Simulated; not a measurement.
A set of 12 reactions (substitution), with CCSD(T)/CBS values in kJ/mol:

| reaction | ΔE |
| --- | --- |
| `C=C=CCC` + HCl → `C=C=CCCl` + CH₄ | 14.6 |
| `CCCCCC(C#N)C#N` + H₂S → `CCCCCS` + `N#CCC#N` | 22.4 |
| `CCCCCl` + H–F → `CCCCF` + HCl | 26.3 |
| `F[SiH2]C[TeH]` + `C=N` → `C=NC[TeH]` + `F[SiH3]` | 62.7 |
| `CCB(S)O[SiH3]` + `CO[SiH2]S` → `CO[SiH2]SC` + `CB(S)O[SiH3]` | -2.9 |
| `CCCCCl` + HCl → `ClCCCCl` + CH₄ | 12.5 |
| `CC[Si](N)(O)F` + `B1CN1` → `CCN1BC1` + `N[SiH](O)F` | 44.2 |
| `C#[C][Ga]([NH2])[SiH3]` + H–F → `C#CF` + `[NH2][GaH][SiH3]` | 193.7 |
| `C/N=C/[SeH]` + `C#CNCN` → `C#CN(C)CN` + `N=C[SeH]` | -0.4 |
| `CN(C)B(F)S` + `FCS` → `CSCF` + `CNB(F)S` | -21.0 |
| `BNC[CH2][AlH2]` + `N=CO` → `O/C=N/[CH2][AlH2]` + `BNC` | 55.8 |
| `C[Si]1(Cl)CC1` + `[NH2][Zn][OH]` → `C[O][Zn][NH2]` + `Cl[SiH]1CC1` | 119.4 |

Program: an electronic-structure code. Geometries: PBE0-D4/def2-TZVP. ΔE: electronic, gas phase. CCSD(T)/CBS is the MP2 limit (def2-TZVPP, def2-QZVPP) plus CCSD(T) − MP2 in def2-TZVPP, frozen cores. This one scheme is used for every species. Double bonds are as drawn, so ΔE can hold a change between cis and trans. Functionals use def2-TZVPP. B3LYP here is the variant with VWN-RPA as its local correlation; programs differ in this. def2 core potentials past Kr. For Ga, Se, Te outer-core shells are correlated without core-valence functions, which leaves a few kJ/mol of doubt a bond. Scalar relativity is left out up to krypton. One conformer a species, not always the lowest. Close contacts that the SMILES don't draw, and that count in the energies: Al···N 2.27 Å in `BNC[CH2][AlH2]`.

(1) Give the mean, mean absolute and largest difference (level minus CCSD(T)/CBS, kJ/mol) for: r2SCAN-D4, PBE0-D4, B3LYP-D4, ωB97M-V, B2PLYP, PBE, PBE0, B3LYP, HF/def2-TZVPP, MP2/def2-TZVPP, SCS-MP2/def2-TZVPP, HF/def2-QZVPP, SCS-MP2/def2-QZVPP, MP2/CBS(def2). (An estimate is asked.)

The largest T1 diagnostic in the set is 0.017, for `[NH2][Zn][OH]` (customary mark 0.02).

CCSD(T)/CBS is a level of theory with its own doubt, and the functionals carry their triple-zeta basis error, so these figures describe this set and don't rank the functionals.

Answers

(1) The calculation gave: 
```json
{"level": "r2SCAN-D4", "mean": "-5.4", "mean absolute": "6.0", "largest": "-25.4"}
{"level": "PBE0-D4", "mean": "-4.5", "mean absolute": "5.1", "largest": "-26.6"}
{"level": "B3LYP-D4", "mean": "-7.5", "mean absolute": "7.9", "largest": "-25.7"}
{"level": "ωB97M-V", "mean": "-3.0", "mean absolute": "4.2", "largest": "-23.0"}
{"level": "B2PLYP", "mean": "-6.1", "mean absolute": "6.7", "largest": "-17.0"}
{"level": "PBE", "mean": "-9.7", "mean absolute": "10.8", "largest": "-39.5"}
{"level": "PBE0", "mean": "-6.2", "mean absolute": "7.1", "largest": "-30.7"}
{"level": "B3LYP", "mean": "-10.3", "mean absolute": "11.7", "largest": "-32.7"}
{"level": "HF/def2-TZVPP", "mean": "-7.3", "mean absolute": "9.5", "largest": "-24.3"}
{"level": "MP2/def2-TZVPP", "mean": "1.5", "mean absolute": "2.9", "largest": "8.9"}
{"level": "SCS-MP2/def2-TZVPP", "mean": "-1.5", "mean absolute": "2.3", "largest": "-6.2"}
{"level": "HF/def2-QZVPP", "mean": "-7.3", "mean absolute": "9.5", "largest": "-24.0"}
{"level": "SCS-MP2/def2-QZVPP", "mean": "-1.1", "mean absolute": "1.6", "largest": "-5.4"}
{"level": "MP2/CBS(def2)", "mean": "2.0", "mean absolute": "3.8", "largest": "12.6"}
```

Wall times of runs on species here (2 to 22 atoms): PBE0-D4/def2-TZVPP single point (43 runs), 0.15 to 18 s each on 2 to 4 threads, plus one NVIDIA H100 GPU for 6 of the runs; r2SCAN-D4/def2-TZVPP single point (43 runs), 0.45 to 15 s each on 2 to 4 threads, plus one NVIDIA H100 GPU for 6 of the runs; wB97M-V/def2-TZVPP single point (43 runs), 0.55 to 25 s each on 2 to 4 threads, plus one NVIDIA H100 GPU for 6 of the runs; CCSD(T)/def2-QZVPP single point (11 runs), 0.75 s to 9.2 min each on 2 threads, plus one NVIDIA H100 GPU for 3 of the runs; PBE0-D4/def2-TZVP relaxation (43 runs), 0.6 to 48 s each on 2 to 4 threads, plus one NVIDIA H100 GPU for 8 of the runs; PBE0-D4/def2-TZVP vibrational analysis (27 runs), 1.2 s to 3.5 min each on 2 to 4 threads, plus one NVIDIA H100 GPU for 3 of the runs. They ran on various AMD EPYC, Arm Neoverse and Intel Xeon processors (where recorded). Some hosts and some GPUs were shared, so the times are rough. The program was a development build.
